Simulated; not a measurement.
Problem. Lr+, configuration [Rn] 5f14 7s2 (the NIST ground configuration). All-electron calculation, Dirac Kohn-Sham, SOGGA, spin-unpolarised, spherical densities, point nucleus. Program: a radial shooting solver on a logarithmic mesh with Libxc functionals. Some entries of the table are withheld. Estimate them.

orbital,occ.,eigenvalue (eV),r(max) (bohr)
1s1/2,2,-153807.6,0.006453
2s1/2,2,-30051.54,0.04033
2p1/2,2,-29055.16,0.02770
2p3/2,4,-22212.34,0.03821
3s1/2,2,-7850.615,0.1149
3p1/2,2,-7402.856,0.1056
3p3/2,4,-5779.800,0.1262
3d3/2,4,-5113.723,0.09608
3d5/2,6,-4810.359,0.1013
4s1/2,2,(1),0.2546
4p1/2,2,-1923.578,0.2498
4p3/2,4,-1477.046,0.2883
4d3/2,4,(2),(3)
4d5/2,6,(4),(5)
4f5/2,6,-668.7555,0.2364
4f7/2,8,-646.8325,0.2408
5s1/2,2,-504.4183,0.5146
5p1/2,2,-417.8085,0.5241
5p3/2,4,-298.9795,0.5999
5d3/2,4,-175.2906,0.6309
5d5/2,6,-157.9634,0.6541
6s1/2,2,-78.5159,1.072
6p1/2,2,-52.2528,1.156
6p3/2,4,-33.6963,1.379
5f5/2,6,-20.8211,0.7564
5f7/2,8,-18.1678,0.7729
7s1/2,2,-11.3954,2.771

Solution. 
(1) 4s1/2 eigenvalue (eV): -2130.711
(2) 4d3/2 eigenvalue (eV): -1161.821
(3) 4d3/2 r(max) (bohr): 0.2746
(4) 4d5/2 eigenvalue (eV): -1084.258
(5) 4d5/2 r(max) (bohr): 0.2851

The run behind this took 0.25 s of wall time on one thread (processor not recorded).
